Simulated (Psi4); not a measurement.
barium atom (Ba), singlet (core potentials on Ba).

Psi4 was given this input:
```
memory 2 GB

molecule {
0 1
  Ba    0.00000000    0.00000000    0.00000000
}

set basis def2-svp

energy('m06-l')
print_variables()
```

Task: What does this run give for the total energy and number of basis functions?

Result: 
The total energy is -25.4224 Eh. The number of basis functions is 30.
